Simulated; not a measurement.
`[CH3][AlH][CH](F)F` + `O[SiH3]` → `FC(F)O[SiH3]` + `[CH3][AlH2]`  (substitution at a C–Al bond)

Isolated molecules relaxed with PBE0-D4/def2-TZVP; ΔE leaves out vibrations. CCSD(T)/CBS is the MP2 limit (def2-TZVPP, def2-QZVPP) plus CCSD(T) − MP2 in def2-TZVPP, frozen cores. This one scheme is used for every species. Functionals use def2-TZVPP. Each species was taken in one conformer, which may not be the lowest.

Q: Is it downhill or uphill in electronic energy at CCSD(T)/CBS, and by how much? (An estimate is asked.)

A: The calculation gave: Downhill: ΔE = -9.9 kJ/mol.

Q: What do these levels give: revPBE, LC-ωPBE, CCSD/def2-SVP, HF/def2-TZVPP, MP2/def2-TZVPP, SCS-MP2/def2-QZVPP? (Estimate.)

A: the program gave: revPBE -1.5, LC-ωPBE -14.1, CCSD/def2-SVP -46.6, HF/def2-TZVPP -34.9, MP2/def2-TZVPP -15.3, SCS-MP2/def2-QZVPP -11.6 kJ/mol.

Largest T1 diagnostic among the species: 0.012.

From r2SCAN to r2SCAN0 (25 % exact exchange), in def2-TZVPP and without D4, ΔE moves by −4.2 kJ/mol. At CCSD(T), def2-SVP lies −37.6 kJ/mol from the extrapolated value and def2-TZVPP −7.9 kJ/mol. Leaving LDA and LC-ωPBE aside and taking each functional with its dispersion term where it has one, the values, not all of them listed here, spread over 24.4 kJ/mol, from B97M-V to BLYP-D4. LDA lies −17.0 kJ/mol from PBE without D4.

Wall times of runs on species here (6 to 10 atoms): BLYP-D4/def2-TZVPP single point (4 runs), 0.9 to 4.6 s each on 2 to 4 threads; CCSD(T)/def2-QZVPP single point, 6.2 min on 2 threads. They ran on Arm Neoverse V1 or Intel Xeon at 2.5 GHz (where recorded). Some hosts were shared, so the times are rough. The program was a development build.
